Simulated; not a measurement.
The numbers below are computed, except where a source is named.
Species: Ac LXXVIII. Configuration: [Ne] 3s2.

Level of theory: scalar-relativistic Kohn-Sham, r2SCAN, spin-polarised, spherical densities, finite nucleus; meta-GGA in the generalised Kohn-Sham scheme; Fermi nuclear charge, rms radius 5.6697 fm (a radial shooting solver on a logarithmic mesh with Libxc functionals).

Energy parts (eV):
total: -478349.87
kinetic: 582928.31
electron-nucleus: -1088748.57
Hartree: 32510.53
exchange-correlation: -5040.13

Orbitals (lengths in bohr, moments of r in powers of bohr; r(90%) holds 90 % of the orbital's charge):
1s: occ. 2; eigenvalue (eV) -114600.7; <r^2> 0.0002868; r(90%) 0.0264; <1/r> 115.7
2s: occ. 2; eigenvalue (eV) -26915.63; <r^2> 0.004195; r(90%) 0.0925; <1/r> 27.63
2p: occ. 6; eigenvalue (eV) -23784.74; <r^2> 0.003654; r(90%) 0.0891; <1/r> 23.46
3s: occ. 2; eigenvalue (eV) -11001.57; <r^2> 0.02362; r(90%) 0.209; <1/r> 11.07

The highest occupied level is 3s at -11001.6 eV. For comparison, the ionisation energy in NIST's Atomic Spectra Database is 11030 eV (theoretical). In exact Kohn-Sham theory the highest level is minus the ionisation energy, but local and semilocal functionals leave it too shallow, through self-interaction and a potential that decays too fast; potentials with the right tail come closer.

Beside tabulated values, note that scalar-relativistic runs lack spin-orbit coupling.

Time and hardware: the calculation behind this took 0.07 s of wall time on one thread (processor not recorded).
